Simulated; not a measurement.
Reactions of `O[SiH2]OCS`.

Gas-phase electronic energies from the program, PBE0-D4/def2-TZVP geometries. CBS: MP2 limit from def2 TZ/QZ plus the TZ coupled-cluster correction, frozen cores. This one scheme is used for every species. Functionals use def2-TZVPP. One conformer a species, not always the lowest. Close contacts that the SMILES don't draw, and that count in the energies: S···B 2.15 Å in `CBCS`.

| reaction | PBE0-D4 (kJ/mol) | HF/CBS(def2) (kJ/mol) | CCSD(T)/CBS(def2) (kJ/mol) |
| --- | --- | --- | --- |
| `O[SiH2]OCS` + `CN[SiH2]F` → `CN([SiH2]O)[SiH2]F` + `OCS` | 52 | 60 | 51 |
| `O[SiH2]OCS` + `C[SiH](N)O` → `C[SiH](O)N[SiH2]O` + `OCS` | 42 | 47 | 44 |
| `O[SiH2]OCS` + H₂ → CH₃SH + `O[SiH2]O` | -94 | -120 | -98 |
| `O[SiH2]OCS` + `C[SiH2]N` → `C[SiH2]N[SiH2]O` + `OCS` | 44 | 45 | 45 |
| `O[SiH2]OCS` + `[NH2][AlH2]` → `O[SiH2][NH][AlH2]` + `OCS` | 52 | 50 | 52 |
| `O[SiH2]OCS` + `[CH3][AlH][OH]` → `[CH3][Al]([OH])[SiH2]O` + `OCS` | 123 | 151 | 137 |
| `O[SiH2]OCS` + `SS` → `O[SiH2]SS` + `OCS` | 47 | 68 | 54 |
| `O[SiH2]OCS` + `BC` → `CBCS` + `O[SiH2]O` | -110 | -70 | -108 |

Largest T1 diagnostic: 0.012, for `[CH3][Al]([OH])[SiH2]O`.

Wall-clock times of runs on species here: PBE0-D4/def2-TZVP vibrational analysis (15 runs), 0.15 s to 3.7 min each. They ran on 2 to 4 threads of various AMD EPYC, Arm Neoverse and Intel Xeon processors (where recorded), plus one NVIDIA H100 GPU for one of the runs. Some shared hosts and GPUs; development build.
